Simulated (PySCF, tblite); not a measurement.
Compound: C6H9GaO2.
Numbering: `[CH:1]1=[O+:2][GaH2-:3][O:4][CH:5]=[C:6]1[CH:7]1[CH2:8][CH2:9]1` (hydrogens: H10 on C1; H11, H12 on Ga3; H13 on C5; H14 on C7; H15, H16 on C8; H17, H18 on C9)

Jobs on this species (18 atoms, 92 electrons) with PySCF (density fitting) and tblite. Hardware of each: Arm Neoverse N1, one thread, shared host. Times come from a shared host and carry two figures at best.

```json
{"level and settings": "PBE0/pcSseg-1", "work": "shieldings, ring-centre shieldings, charges and field gradients, density and orbital grids written", "basis functions": "222", "SCF cycles": "?", "wall time": "?"}
{"level and settings": "GFN2-xTB", "work": "Hessian by finite differences", "basis functions": "–", "SCF cycles": "–", "wall time": "–"}
{"level and settings": "GFN2-xTB", "work": "L-BFGS relaxation", "basis functions": "–", "SCF cycles": "–", "wall time": "–"}
```

Question: Fill in the missing figures.

Answer: 
- PBE0/pcSseg-1; shieldings, ring-centre shieldings, charges and field gradients, density and orbital grids written: 1.9 min, 12 SCF cycles
